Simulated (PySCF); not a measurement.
`[CH3][Pt-](<-[C-]#[O+])(<-[C-]#[O+])<-[C-]#[O+]` ([PtMe(CO)3]-) (charge -1 and singlet state). Method used: PBE0-D3(BJ)/def2-SVP geometry optimisation, gas phase, def2 core potentials past Kr (PySCF).

```
atom  x, y, z in Å
Pt1    0.0345   -0.0088   -0.6824
C2    -0.0203   -0.0052    1.5396
H3    -1.0554    0.0759    1.9070
H4     0.5529    0.8429    1.9460
H5     0.4132   -0.9329    1.9456
C6     1.9348   -0.0131   -0.9883
O7     3.0887   -0.0130   -1.0997
C8    -0.9136    1.6200   -1.0614
O9    -1.5057    2.6050   -1.2119
C10   -0.9181   -1.6365   -1.0560
O11   -1.5130   -2.6197   -1.2076
```

Task: What is the longest distance between nuclei?

Result: O7···O11 and O7···O9, 5.290 Å down to 5.289 Å.

Task: Where is the centre of mass (commonest isotopes), and what is the radius of gyration?

Result: Mass 293.973 u; centre at (0.030, -0.009, -0.688) Å; Rg = √(Σ m r²/M) = 1.512 Å. As Ia + Ib + Ic = 2 Σ m r², the three principal moments sum to 1343.5 u·Å².

Task: Give the dihedral angles C6–Pt1–C2–H4, C10–Pt1–C2–H5, C6–Pt1–C2–H5, C8–Pt1–C2–H3, C6–Pt1–C2–H3.

Result: C6–Pt1–C2–H4 56° (synclinal); C10–Pt1–C2–H5 56° (synclinal); C6–Pt1–C2–H5 -64° (synclinal); C8–Pt1–C2–H3 55° (synclinal); C6–Pt1–C2–H3 176° (antiperiplanar). Dihedral signs follow IUPAC: positive where, seen along the central bond, the front bond turns clockwise onto the rear one.

Task: How far are the heavy atoms from their best plane (unweighted least squares)?

Result: 0.868 Å rms; Pt1 0.04, C2 2.26, C6 0.32, O7 0.46, C8 0.31, O9 0.45, C10 0.31, O11 0.45 Å (magnitudes).

Task: How far apart are these pairs, which share no bond: Pt1···H3, Pt1···O9, Pt1···O11, H3···C6, H5···C8, C6···C10, C8···C10?

Result: Pt1···H3 2.811 Å (2 bonds apart); Pt1···O9 3.080 Å (2 bonds apart); Pt1···O11 3.080 Å (2 bonds apart); H3···C6 4.163 Å (3 bonds apart); H5···C8 4.162 Å (3 bonds apart); C6···C10 3.283 Å (2 bonds apart); C8···C10 3.257 Å (2 bonds apart).

No PBE0-D3(BJ)/def2-SVP frequencies stand behind this structure, so it isn't proved a minimum.

The PBE0-D3(BJ)/def2-SVP geometry optimisation behind this (11 atoms in its input) took 2.1 min of wall time on one thread of AMD EPYC 7R43, with a peak memory of 0.53 GiB. The host was shared with other jobs.
